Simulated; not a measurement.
Total energies of Co(PH2)(CO)4 (C4H2CoO4P) from the program at PBE-D4/def2-TZVP, gas phase (1 Eh = 27.2114 eV = 2625.5 kJ/mol). The reference geometry is relaxed at r2SCAN-D4/def2-SVP.

```xyz
12

Co    0.1981   -0.1653    0.3106
P    -1.1371    1.4541   -0.8300
H    -0.3586    1.5828   -2.0254
H    -2.0618    0.5705   -1.4746
C     1.1887   -1.4176    1.0761
O     1.8302   -2.2291    1.5694
C     1.3331    1.1935    0.5696
O     2.0566    2.0707    0.7230
C     0.1172   -0.9753   -1.2657
O     0.0807   -1.5208   -2.2776
C    -1.1784   -0.2554    1.4513
O    -2.0685   -0.3080    2.1733
```

| state | geometry | energy (Eh) |
| --- | --- | --- |
| charge 0 singlet | reference | -2178.13515 |
| charge 1 doublet | reference | -2177.81293 |
| charge 0 triplet | relaxed at r2SCAN-D4/def2-SVP | -2178.06959 |
| free Co atom (quartet) | – | -1382.48419 |
| free P atom (quartet) | – | -341.10299 |
| free H atom (doublet) | – | -0.49962 |
| free C atom (triplet) | – | -37.79597 |
| free O atom (triplet) | – | -75.00967 |

Work out the vertical ionisation energy to the doublet.

E(charge 1 doublet) − E(charge 0 singlet) = -2177.81293 − (-2178.13515) = 0.32222 Eh = 8.77 eV. For comparison, −ε of the highest occupied level is 6.19 eV at this level, 2.58 eV less.

Which of the charge 0 states is lowest, and how far above it are the others?

The singlet. triplet: -2178.06959 − (-2178.13515) = 0.06556 Eh = 172.1 kJ/mol.

What is the binding energy per atom against free atoms?

Atoms: 1 × (-1382.48419) + 1 × (-341.10299) + 2 × (-0.49962) + 4 × (-37.79597) + 4 × (-75.00967) = -2175.80898 Eh. Binding: -2175.80898 − (-2178.13515) = 2.32617 Eh = 63.30 eV, or 5.27 eV for each of 12 atoms (no zero-point energy, no counterpoise term).

Timing: 3 timed runs behind this (PBE-D4/def2-TZVP single point; inputs of 12 atoms) took 7 to 11 s of wall time each, on one NVIDIA H100 GPU, with 2 threads of AMD EPYC 7R13. Launch command: `dft run in.yaml --threads 2 --pin off --events-out ev --progress --plain --max-ram 32768MiB --backend cuda --devices 0, --max-vram 18GiB`. The hosts and some GPUs were shared with other jobs. The program was a development build.
